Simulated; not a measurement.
Reactions of `BCC(C)=S`.

Isolated molecules relaxed with PBE0-D4/def2-TZVP; ΔE leaves out vibrations. CCSD(T)/CBS is the MP2 limit (def2-TZVPP, def2-QZVPP) plus CCSD(T) − MP2 in def2-TZVPP, frozen cores. This one scheme is used for every species. Double bonds are as drawn, so ΔE can hold a change between cis and trans. For Ge outer-core shells are correlated without core-valence functions, which leaves a few kJ/mol of doubt a bond. Scalar relativity is left out up to krypton. One conformer a species, not always the lowest.

**Question.** Order these by ΔE at CCSD(T)/CBS, lowest first. (Best estimate.)
A. `BCC(C)=S` + `[OH][GeH3]` → `CC(=S)[O][GeH3]` + `BC`
B. `BCC(C)=S` + HCl → `CC(=S)CCl` + BH₃
C. `BCC(C)=S` + `C/N=C/O` → `BCO/C=N/C` + `CC=S`
D. `BCC(C)=S` + `[NH2][AlH2]` → `CC(=S)[NH][AlH2]` + `BC`

**Answer.** D (-6.7 kcal/mol), A (+0.8 kcal/mol), C (+17.1 kcal/mol), B (+19.5 kcal/mol).

Largest T1 diagnostic: 0.017, for `CC(=S)[NH][AlH2]`.

Wall times of runs on species here: PBE0-D4/def2-TZVP vibrational analysis (9 runs), 1.5 s to 4.2 min each. They ran on 2 to 4 threads of Arm Neoverse V1 or Intel Xeon 6975P-C (where recorded). Some shared hosts; development build.
